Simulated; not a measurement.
All-electron atom: Cn I in [Rn] 5f14 6d10 7s2 (a chosen configuration; the ground configuration is not known).

All-electron calculation, Dirac Kohn-Sham, PBE, spin-unpolarised, spherical densities, point nucleus. Program: a radial shooting solver on a logarithmic mesh with Libxc functionals.

Energy parts (hartree):
part                        energy
total                  -47524.4410
kinetic                 69635.7730
electron-nucleus      -133373.4567
Hartree                 16919.8368
exchange-correlation     -706.5941

Orbitals (lengths in bohr, moments of r in powers of bohr):
orbital  occ.  eigenvalue (hartree)       <r>
1s1/2       2             -7091.254  0.009718
2s1/2       2             -1441.070   0.03995
2p1/2       2             -1394.993   0.03114
2p3/2       4             -994.1231   0.04462
3s1/2       2             -385.4165    0.1062
3p1/2       2             -365.1822   0.09848
3p3/2       4             -268.2218    0.1225
3d3/2       4             -240.1529    0.1044
3d5/2       6             -223.7136    0.1109
4s1/2       2             -109.7945    0.2281
4p1/2       2             -100.3324    0.2243
4p3/2       4             -72.72782    0.2682
4d3/2       4             -59.08922    0.2596
4d5/2       6             -54.66656    0.2711
4f5/2       6             -36.76801    0.2504
4f7/2       8             -35.46798    0.2558
5s1/2       2             -28.29396    0.4519
5p1/2       2             -24.16403    0.4606
5p3/2       4             -16.27878    0.5468
5d3/2       4             -10.57226    0.5785
5d5/2       6              -9.46540    0.6042
6s1/2       2              -5.00367    0.9260
6p1/2       2              -3.54585    0.9929
5f5/2       6              -2.75195    0.7034
5f7/2       8              -2.52023    0.7205
6p3/2       4              -1.92378     1.233
6d3/2       4              -0.37024     1.668
7s1/2       2              -0.34918     2.444
6d5/2       6              -0.25398     1.829
7p1/2       0              -0.09929     3.341

The highest occupied level is 6d5/2 at -6.911 eV. Summed over all electrons, <r^2> = 78.49 bohr^2, which gives a Langevin (diamagnetic) susceptibility term of -62.2 x 10^-6 cm^3/mol. The density falls to 0.001 e/bohr^3 at r = 4.31 bohr.

Cost: the calculation behind this took 0.34 s of wall time on one thread (processor not recorded).
